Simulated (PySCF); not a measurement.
# Checking a proposed structure

A compound C₄H₁₂O₂Si₂ gives the data below (simulated from a calculation) and was assigned the structure `[SiH3]O[C@H]1COCC[SiH2]1`.

¹³C{¹H} NMR (computed): δ 143.8 (CH), 140.7 (CH2), 56.3 (CH3), 54.5 (CH3).

¹H NMR (300 MHz, computed): δ 6.98 (m, 1H), 6.35 (m, 1H), 6.17 (m, 1H), 5.55 (m, 1H), 5.12 (m, 1H), 5.10 (m, 1H), 3.69 (s, 3H), 3.62 (s, 3H).

[PySCF: σ from GIAO-PBE0/pcSseg-1; structure optimised with GFN2-xTB; averaged over atoms made equivalent by symmetry, fast rotation or ring inversion; in vacuum; one conformer; non-relativistic]

Scale: ¹H and ¹³C vs TMS (reference shieldings calculated alike).

(1) Compare with the shifts computed for the proposed structure, pairing carbons in order of shift.

(2) Which isomer fits?

Results:

(1) Numbering as in the mapped SMILES `[SiH3:1][O:2][C@H:3]1[CH2:4][O:5][CH2:6][CH2:7][SiH2:8]1` (H(Xn): hydrogen on atom n).

```tsv
atom	computed for proposal	given list	difference
C4	78.0	143.8	-65.8
C6	71.4	140.7	-69.3
C3	63.0	56.3	+6.7
C7	12.6	54.5	-41.9
```

The rms difference is 52.3 ppm and the largest -69.3 ppm at C6 (sp3 CH2 bonded to O). The carbon types in order of shift don't match either: CH2, CH2, CH, CH2 for the proposal against CH, CH2, CH3, CH3 in the data. The proposal doesn't fit.

(2) `InChI=1S/C4H12O2Si2/c1-4-8(6-3)7-5-2/h4,8H,1,7H2,2-3H3/t8-/m1/s1`.

- Carbon types of the structure: 1 × CH, 1 × CH2, 2 × CH3, leaving 3 H on heteroatoms.
- δC 143.8: alkene CH; an sp2 carbon of a C=C bond.
- δC 140.7: terminal =CH2 carbon; as expected for a trigonal carbon in a double bond.
- δH 6.98: hydrogen on an alkene CH; olefinic region.
- δH 3.69, 3.62: hydrogen on a methyl carbon bonded to O; its carbon carries O, hence the downfield position.

The shifts were computed for this structure.

Shifts are as computed. Against solution values, carbons near 30 ppm lie about +3 ppm off and those near 130 ppm about +5 ppm. Of 1211 compounds with measured shifts, 218 miss one by over three times the rms of a fit or turn the order of signals round; such compounds aren't used in these exercises. Multiplicities follow the n + 1 count of equivalent neighbours, as no J values were calculated; m marks all less simple cases, F and P coupling included.

Time and hardware: of two timed runs behind this (PBE0/pcSseg-1 NMR shielding; inputs of 20 atoms), the shorter took 67 s of wall time and the longer 2 min, on one thread of Arm Neoverse N1 or Intel Xeon at 2.5 GHz. The hosts were shared with other jobs.
